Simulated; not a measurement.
trans-V(NCMe)2Br4 (C4H6Br4N2V). Charge 0, multiplicity 2. Geometry PBE-D4/def2-SVP; atoms count from 1.

```xyz
17

Br   -1.1575   -1.6617    1.3527
Br    1.1443    1.6529   -1.3504
Br   -1.9332    0.1227   -1.4718
Br    1.9201   -0.1314    1.4741
C     1.2365   -2.3400   -1.8236
C     1.8012   -3.3879   -2.6486
C    -1.2394    2.3380    1.8242
C    -1.7922    3.3940    2.6470
N     0.7830   -1.4957   -1.1605
N    -0.7940    1.4882    1.1625
V    -0.0070   -0.0047    0.0013
H     2.1951   -4.2055   -2.0122
H     2.6290   -2.9815   -3.2638
H     1.0244   -3.8004   -3.3232
H    -2.2573    4.1720    2.0091
H    -0.9906    3.8602    3.2545
H    -2.5624    2.9809    3.3287
```

Single mean-field runs in def2-TZVP are fitted with def2-universal-jkfit. Another isomer (doublet) lies 0.10 eV lower at PBE0-D4/def2-TZVP; other spin states weren't run for this one.

Problem. Estimate the Mulliken populations from the PBE0/def2-TZVP orbitals of the program.

Solution. 
```json
{"atom": "Br1", "charge (e)": "-0.24", "spin (α − β)": "-0.05", "d electrons": "–"}
{"atom": "Br2", "charge (e)": "-0.24", "spin (α − β)": "-0.05", "d electrons": "–"}
{"atom": "Br3", "charge (e)": "-0.24", "spin (α − β)": "-0.05", "d electrons": "–"}
{"atom": "Br4", "charge (e)": "-0.24", "spin (α − β)": "-0.05", "d electrons": "–"}
{"atom": "C5", "charge (e)": "0.02", "spin (α − β)": "0.03", "d electrons": "–"}
{"atom": "C6", "charge (e)": "-0.27", "spin (α − β)": "0.00", "d electrons": "–"}
{"atom": "C7", "charge (e)": "0.02", "spin (α − β)": "0.03", "d electrons": "–"}
{"atom": "C8", "charge (e)": "-0.27", "spin (α − β)": "0.00", "d electrons": "–"}
{"atom": "N9", "charge (e)": "0.16", "spin (α − β)": "-0.05", "d electrons": "–"}
{"atom": "N10", "charge (e)": "0.16", "spin (α − β)": "-0.05", "d electrons": "–"}
{"atom": "V11", "charge (e)": "0.03", "spin (α − β)": "1.22", "d electrons": "3.42"}
{"atom": "H12", "charge (e)": "0.19", "spin (α − β)": "0.00", "d electrons": "–"}
{"atom": "H13", "charge (e)": "0.19", "spin (α − β)": "0.00", "d electrons": "–"}
{"atom": "H14", "charge (e)": "0.19", "spin (α − β)": "0.00", "d electrons": "–"}
{"atom": "H15", "charge (e)": "0.19", "spin (α − β)": "0.00", "d electrons": "–"}
{"atom": "H16", "charge (e)": "0.19", "spin (α − β)": "0.00", "d electrons": "–"}
{"atom": "H17", "charge (e)": "0.19", "spin (α − β)": "0.00", "d electrons": "–"}
```
Mulliken values depend strongly on the basis.

Problem. Where does the spin sit?

Solution. Summed by element: Br -0.18, C 0.06, N -0.10, V 1.22, H 0.01, of 1 unpaired in all. Largest on single atoms: V11 1.22, N9 -0.05, N10 -0.05.

Problem. And the Mayer bond orders between heavy atoms (over 0.3)?

Solution. Br1–V11 1.15 (2.43 Å); Br2–V11 1.15 (2.43 Å); Br3–V11 1.15 (2.43 Å); Br4–V11 1.15 (2.43 Å); N9–V11 0.58 (2.05 Å); N10–V11 0.58 (2.05 Å); C5–C6 0.98 (1.45 Å); C5–N9 2.65 (1.17 Å); C7–C8 0.98 (1.45 Å); C7–N10 2.65 (1.17 Å).
